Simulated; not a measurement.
Consider the substitution at a C–S bond: `CSC1(F)CO1` + H₂Te → `FC1([TeH])CO1` + CH₃SH.

Calculated with an electronic-structure code (gas phase, PBE0-D4/def2-TZVP geometries, no zero-point term in ΔE). CCSD(T)/CBS is the MP2 limit (def2-TZVPP, def2-QZVPP) plus CCSD(T) − MP2 in def2-TZVPP, frozen cores. This one scheme is used for every species. DFT in def2-TZVPP. HSE06 is defined as in plane-wave codes. Elements past krypton have def2 core potentials. For Te outer-core shells are correlated without core-valence functions, which leaves a few kJ/mol of doubt a bond. One conformer a species, not always the lowest.

`CSC1(F)CO1`:

```xyz
11

C     0.425    1.881   -0.487
S    -1.006    0.843   -0.142
C    -0.195   -0.729   -0.132
F     0.270   -1.101   -1.351
C    -0.553   -1.780    0.805
O     0.678   -1.042    0.890
H     0.064    2.909   -0.490
H     0.848    1.647   -1.463
H     1.177    1.766    0.294
H    -1.266   -1.585    1.600
H    -0.441   -2.809    0.477
```

H₂Te:

Cartesian coordinates in Å:
```
Te 0.646 0.273 -0.335
H -0.657 0.962 0.420
H 0.010 -1.235 -0.085
```

`FC1([TeH])CO1`:

Z-matrix (Å, degrees):
```
C
Te 1 2.138
C 1 1.455 2 122.4
F 1 1.353 2 112.6 3 149.7
O 1 1.372 2 119.6 3 -72.7
H 2 1.657 1 91.5 3 138.4
H 3 1.086 1 117.7 2 149.2
H 3 1.086 1 120.7 2 -6.7
```

CH₃SH:

Cartesian coordinates in Å:
```
C -0.269 0.392 0.122
S 0.150 -1.364 0.096
H 0.512 0.983 0.600
H -1.180 0.478 0.715
H -0.470 0.771 -0.879
H 1.257 -1.259 -0.654
```

```csv
level,ΔE (kcal/mol)
BHLYP-D4,4.1
ωB97X-V,4.6
PBE,3.2
BLYP,2.1
HSE06,4.0
HF/CBS(def2),4.8
MP2/CBS(def2),2.4
CCSD/CBS(def2),2.9
```

Q: What does CCSD(T)/CBS give? (Estimate.)

A: Computed: +2.8 kcal/mol. The listed levels differ from it by 1.3, 1.8, 0.4, -0.7, 1.2, 2.0, -0.4, 0.1 kcal/mol.

Largest T1 diagnostic among the species: 0.012.

From PBE to PBE0 (25 % exact exchange), in def2-TZVPP and without D4, ΔE moves by +0.9 kcal/mol. Leaving LDA and LC-ωPBE aside and taking each functional with its dispersion term where it has one, the values, not all of them listed here, spread over 2.3 kcal/mol, from BLYP-D4 to r2SCAN0-D4. LDA lies +2.3 kcal/mol from PBE without D4. In def2-TZVPP, CCSD(T) changes the Hartree–Fock value by −1.5 kcal/mol (the triples alone add −0.1 kcal/mol) and MP2 changes it by −2.0 kcal/mol.

CCSD(T)/CBS has its own doubt, a few kJ/mol and more with outer-core shells, so smaller differences from it don't rank the levels.

Wall times of runs on species here (3 to 11 atoms): BLYP-D4/def2-TZVPP single point (4 runs), 0.25 to 2.6 s each on 2 to 4 threads; BHLYP-D4/def2-TZVPP single point (4 runs), 0.3 to 4 s each on 2 to 4 threads; r2SCAN0-D4/def2-TZVPP single point (4 runs), 0.5 to 6.5 s each on 2 to 4 threads; CCSD(T)/def2-QZVPP single point (2 runs), 3 to 14 s each on 2 to 4 threads; MP2/def2-QZVPP single point (2 runs), 19 to 31 s each on 4 threads; CCSD(T)/def2-TZVPP single point (4 runs), 0.75 s to 5.2 min each on 2 to 4 threads. They ran on various Arm Neoverse and Intel Xeon processors (where recorded). Some hosts were shared, so the times are rough. The program was a development build.
